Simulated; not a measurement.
Problem. The radon ion Rn11+ is in [Xe] 4f14 5d(3/2: 4, 5/2: 3). All-electron calculation, Dirac Kohn-Sham, BLYP, spin-unpolarised, spherical densities, finite nucleus; Fermi nuclear charge, rms radius of each element as measured or else 0.836 A^(1/3) + 0.57 fm. Program: a radial shooting solver on a logarithmic mesh with Libxc functionals. Sub-shells are occupied by j as written (lower j first in brackets). One electron is removed from 5p1/2, 5p3/2, 5d3/2, 5d5/2 in turn, with full relaxation. Which removal costs least, and what does each cost?

Solution. 5d5/2 218.67 eV; 5d3/2 224.25 eV; 5p3/2 299.83 eV; 5p1/2 335.56 eV. The 5d5/2 electron leaves first.

Time and hardware: 5 timed runs behind this took 0.12 s of wall time each, on one thread (processor not recorded).
